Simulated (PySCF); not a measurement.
Si4H12BrN3

Si4H12BrN3 is a molecule, neutral, singlet. The structure, one conformer, was relaxed in the gas phase by PBE0-D3(BJ)/def2-SVP. No frequency run checks that it is a minimum.

SMILES: [SiH3]N[Si](Br)(N[SiH3])N[SiH3]

```xyz
20

Si    2.385    0.294    1.236
N     0.785    0.614    0.601
Si   -0.371   -0.503   -0.019
N     0.028   -0.833   -1.657
Si    1.212    0.080   -2.568
N    -1.966    0.127    0.135
Si   -2.963    0.185    1.571
Br   -0.252   -2.409    1.172
H     2.877   -0.970    0.621
H     2.395    0.155    2.725
H     3.289    1.427    0.872
H     0.391    1.531    0.800
H    -0.328   -1.683   -2.086
H     0.864    1.531   -2.605
H     2.603   -0.049   -2.035
H     1.185   -0.463   -3.960
H    -2.430    0.286   -0.756
H    -3.791   -1.043    1.773
H    -3.888    1.354    1.460
H    -2.061    0.362    2.745
```
Atoms count from 1 in this order.

Shieldings: GIAO PBE0/pcSseg-1. Shifts are against computed references at the same level: H TMS (σ 31.27 ppm), Si TMS (σ 352.0 ppm). Core levels by delta-SCF with SCAN, pcX-2 on the ionised atom and pcseg-1 elsewhere, spin-free X2C (2p3/2 is the spin-free 2p value less a third of a first-order spin-orbit splitting); from the vacuum level, for chosen atoms.

Question: Give the NMR and core-level values of the distinct atoms.

Answer: 
```tsv
atoms	bonded to	σ (ppm)	δ (ppm)	core level (eV)
Si1	1 N + 3 H	405.4	-53.4	2p3/2 107.04
N2	2 Si + 1 H	230.8	-	1s 404.24
Si3	1 Br + 3 N	367.5	-15.5	2p3/2 107.78
N4	2 Si + 1 H	228.0	-	1s 404.25
Si5	1 N + 3 H	407.0	-55.0	-
N6	2 Si + 1 H	227.0	-	1s 404.26
Si7	1 N + 3 H	407.7	-55.7	-
Br8	1 Si	2472.5	-	-
H9 H10 H11	1 Si	26.52	4.75	-
H12	1 N	30.75	0.51	-
H13	1 N	30.68	0.59	-
H14 H15 H16	1 Si	26.62	4.65	-
H17	1 N	30.63	0.63	-
H18 H19 H20	1 Si	26.62	4.65	-
```

Values are those of this one static structure, with the three H of a rotating XH3 group averaged; atoms that internal rotation interchanges would show their mean in an NMR spectrum.

Question: Which of Si1, Si3 holds its core electrons tightest, and by how much against the loosest?

Answer: Si3 (bonded to 1 Br + 3 N), by 0.74 eV over Si1 (bonded to 1 N + 3 H).

Question: By CAM-B3LYP/def2-SVPD (TDDFT singlets, Tamm-Dancoff triplets, ionisation by delta-SCF), where does absorption start, and what does vertical ionisation take?

Answer: The lowest singlet lies at 6.62 eV (f 0.022), the strongest of the first 6 at 7.32 eV (f 0.073), the lowest triplet at 6.30 eV; vertical ionisation takes 9.56 eV.

Shieldings and excitations lack spin-orbit coupling, which matters at and next to atoms heavier than Zn.

Cost: 3 timed runs behind this (inputs of 20 atoms) took 46 s to 8.5 min of wall time each, on one thread of Intel Xeon 6975P-C. For example: PBE0/pcSseg-1 NMR shielding, 46 s; TDDFT CAM-B3LYP/def2-SVPD, 8.5 min. Each time covers all that its run computed. The hosts were shared with other jobs.
